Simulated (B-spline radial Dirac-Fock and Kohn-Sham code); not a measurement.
**The L3-M23M23 Auger spectrum of Pa⁶⁵⁺**

System: the Pa⁶⁵⁺ ion, [Ar] 3d8.

Input file task.json (cfg lists n, l and occupation; rrms is the nuclear radius in fm):

```json
{"items": [{
  "Z": 91,
  "q": 65,
  "cfg": [[1, 0, 2], [2, 0, 2], [2, 1, 6], [3, 0, 2], [3, 1, 6], [3, 2, 8]],
  "A": 231,
  "rrms": 5.6995,
  "do": ["binding", "quiet", "double"]
}]}
```

Launch: `python xray_run.py task.json out`

Model: Dirac-Fock energy differences between relaxed states, corrected for Breit and QED terms. Program: a B-spline atomic structure program. The two-hole levels come from diagonalising the Coulomb interaction among the jj configurations; intensities are independent-particle Coulomb rates. Kinetic energies are from the vacuum level. Correlation energy is missing from these numbers. Open outer shells are spectators and are not coupled to the holes.

```
kinetic energy (eV)  J  leading jj holes (weight)  leading LS term (weight)
             2788.4  0                M2M2 (1.00)                ³P0 (0.65)
             3698.3  2                M2M3 (1.00)                ¹D2 (0.68)
             3711.1  1                M2M3 (1.00)                ³P1 (1.00)
             4582.8  0                M3M3 (1.00)                ¹S0 (0.65)
             4608.2  2                M3M3 (1.00)                ³P2 (0.68)
```

The intensity is shared as follows: 4608.2 eV 40.7 %, 3698.3 eV 32.3 %, 3711.1 eV 14.2 %, 4582.8 eV 12.7 %, 2788.4 eV 0.0 %.

The strongest line, by its leading LS label ³P2, lies at 4608.2 eV. The mean weight of the leading component is 1.00 in jj and 0.73 in LS coupling, so jj labels describe these levels better.

Values without a named source are computed, but for edge energies of neutral atoms, which are taken from tables.
